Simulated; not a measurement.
Reactions of C$_{2}$H$_{8}$BGa, SMILES `B[CH2][GaH][CH3]`.

Program: an electronic-structure code. Geometries: PBE0-D4/def2-TZVP. ΔE: electronic, gas phase. CCSD(T)/CBS adds triple-zeta CCSD(T) − MP2 to the extrapolated MP2 energy (def2 sets, frozen cores). This one scheme is used for every species, atoms too. DFT in def2-TZVPP. No spin–orbit coupling; open shells (•) take unrestricted orbitals. Spin–orbit coupling would lower the free atoms: a little for B, C; clearly for Ga. Elements past krypton have def2 core potentials. Bonds to Br, Ga, I are less sure, by a few kJ/mol each and by 10 to 20 or more in all where they break to atoms, as the def2 sets lack core-valence functions. Scalar relativity is left out up to krypton. One conformer a species, not always the lowest. Close contacts that the SMILES don't draw, and that count in the energies: S···Ga 2.67 Å in `[CH3][GaH][CH2]S`; I···B 2.50 Å in `BCI`.

```tsv
reaction	HF/CBS(def2) (kcal/mol)	CCSD/CBS(def2) (kcal/mol)	r2SCAN-D4 (kcal/mol)	CCSD(T)/CBS(def2) (kcal/mol)
`B[CH2][GaH][CH3]` + `N=CBr` → `C/N=C\Br` + `B[CH2][GaH2]`	8.3	10.6	8.1	10.3
`B[CH2][GaH][CH3]` + H₂S → `[CH3][GaH][CH2]S` + BH₃	22.1	22.2	22.9	21.9
`B[CH2][GaH][CH3]` + H–F → `[CH3][GaH][F]` + `BC`	-27.9	-18.5	-20.6	-17.3
`B[CH2][GaH][CH3]` + HI → `BCI` + `[CH3][GaH2]`	12.5	12.1	11.8	11.4
`B[CH2][GaH][CH3]` → B• + 2 C• + Ga• + 8 H•	758.3	974.0	989.5	984.1
`B[CH2][GaH][CH3]` + HCl → `[CH3][GaH][Cl]` + `BC`	-34.7	-26.6	-27.2	-25.5
```

Largest T1 diagnostic: 0.014, for B•.

Wall-clock times of runs on species here (2 to 12 atoms): PBE0-D4/def2-TZVPP single point (15 runs), 0.15 to 3.7 s each; PBE0-D4/def2-TZVP vibrational analysis (13 runs), 1.2 s to 2.6 min each. They ran on 2 to 4 threads of various AMD EPYC and Arm Neoverse processors (where recorded). Some hosts were shared, and the program was a development build.
